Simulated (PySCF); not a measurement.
**Computed structure and properties of [Ce(CH3)3]+**

System: [Ce(CH3)3]+ (singlet); start: displaced along the imaginary mode (C3). Method: PySCF 2.14.0, RKS PBE0, Ce lcecp-2-SVP with ECP46, C def2-SVP, H def2-SVP; non-relativistic Hamiltonian with scalar-relativistic core potentials where named; density fitting; no spin-orbit coupling.

Input of the relaxation:

```python
mol = gto.M(atom='''
Ce     0.00000    -0.00000    -0.03208
C      2.29913    -0.03701     0.11444
H      2.55929     0.33325    -0.94617
H      2.80559     0.70551     0.81777
H      2.76541    -1.03882     0.25000
C     -1.11751     2.00960     0.11444
H     -1.56825     2.04979    -0.94617
H     -2.01378     2.07695     0.81777
H     -0.48306     2.91433     0.25000
C     -1.18161    -1.97260     0.11444
H     -0.99105    -2.38304    -0.94617
H     -0.79180    -2.78247     0.81777
H     -2.28235    -1.87550     0.25000''',
    basis={'Ce': 'lcecp-2-SVP', 'C': 'def2-SVP', 'H': 'def2-SVP'},
    ecp={'Ce': 'lcecp-2-SVP'},
    charge=1, spin=0)
mf = dft.RKS(mol, xc='PBE0')
mf.grids.atom_grid = (50, 194)  # f atoms: unpruned, at least (60, 302)
mf = mf.density_fit()  # fitting sets: Ce AutoAux, C def2-universal-JKFIT, H def2-universal-JKFIT
mf.conv_tol = 1e-08; mf.max_cycle = 55
mf.kernel(dm0)  # dm0: converged density of the start geometry
# quasi-Newton relaxation in Cartesian coordinates to a largest gradient under 0.00045 Eh/bohr, steps kept in the point group
```

Run from Python with OMP_NUM_THREADS=2; the lines above give its settings. Where DIIS fails, smearing, a level shift and second-order steps follow.
It took 2.7 min on 2 threads of Arm Neoverse V1, on a shared host, from the converged density of the start.

Course of the relaxation:

```csv
step,energy above end (eV),largest force component within the symmetry (eV/Å)
0,0.4376,0.944
1,0.2919,0.381
2,0.2324,0.300
3,0.1514,0.400
4,0.1217,0.333
5,0.0740,0.236
6,0.0554,0.361
7,0.0370,0.325
20,0.0008,0.021
21,0.0006,0.037
22,0.0005,0.032
23,0.0001,0.016
24,0.0000,0.015
25,0.0000,0.009
```
(The steps between are left out.)

Relaxed geometry (C3v):

```xyz
13

Ce    0.0000    0.0000   -0.8053
C     2.1370    0.0129    0.0105
H     2.9001    0.0130   -0.7928
H     2.3100    0.9140    0.6314
H     2.3236   -0.8758    0.6446
C    -1.0797    1.8443    0.0105
H    -1.4613    2.5051   -0.7928
H    -1.9465    1.5435    0.6314
H    -0.4034    2.4502    0.6446
C    -1.0573   -1.8572    0.0105
H    -1.4388   -2.5181   -0.7928
H    -0.3634   -2.4575    0.6314
H    -1.9203   -1.5744    0.6446
```

```json
{"contact": "Ce1–C2 (CH3)", "Å": "2.287"}
{"contact": "Ce1–C6 (CH3)", "Å": "2.287"}
{"contact": "Ce1–C10 (CH3)", "Å": "2.287"}
```

On the finer grid (75, 302):

- HOMO: not given (4f levels lie in the core)
- LUMO: not given (4f levels lie in the core)
- Dipole about the centre of mass: 2.44 D
- Set of Mulliken populations of Ce1 outside the core potential: s 2.25, p 6.08, d 2.11, f 0.07
- D3(BJ) dispersion energy (not in the energies): -0.218 eV

| atom | Mulliken (e) | Löwdin (e) | spin (e) |
| --- | --- | --- | --- |
| Ce1 | 1.47 | 1.33 | 0.00 |
| C2 | -0.62 | -0.37 | 0.00 |
| H3 | 0.15 | 0.09 | 0.00 |
| H4 | 0.16 | 0.09 | 0.00 |
| H5 | 0.16 | 0.09 | 0.00 |
| C6 | -0.62 | -0.37 | 0.00 |
| H7 | 0.15 | 0.09 | 0.00 |
| H8 | 0.16 | 0.09 | 0.00 |
| H9 | 0.16 | 0.09 | 0.00 |
| C10 | -0.62 | -0.37 | 0.00 |
| H11 | 0.15 | 0.09 | 0.00 |
| H12 | 0.16 | 0.09 | 0.00 |
| H13 | 0.16 | 0.09 | 0.00 |

The large-core potential holds the 4f shell empty.

On the grid (50, 194), as all that follows. Harmonic modes: a minimum; lowest 96 cm⁻¹ (negative: unstable), highest 3115 cm⁻¹, zero-point energy 2.734 eV.

Taking off one CH3 (charge -1, singlet; the rest: singlet) in vacuum, both parts rigid, costs 15.87 eV; the small basis without counterpoise inflates it. Most of it is the attraction of opposite charges; other ways to part are cheaper, and one spin state was tried for the rest.

Rigid scan of CH3 along the line from its metal:

distance to C2 (Å), energy (eV) and a bar:
```
     1.99      0.836 #######
     2.09      0.325 ###
     2.19      0.072 #
     2.29      0.000 
     2.39      0.055 
     2.49      0.196 ##
     2.69      0.625 ######
     2.99      1.397 #############
     3.39      2.377 #####################
     3.89      3.353 ##############################
```

One start shape was tried, so this needn't be the lowest isomer.
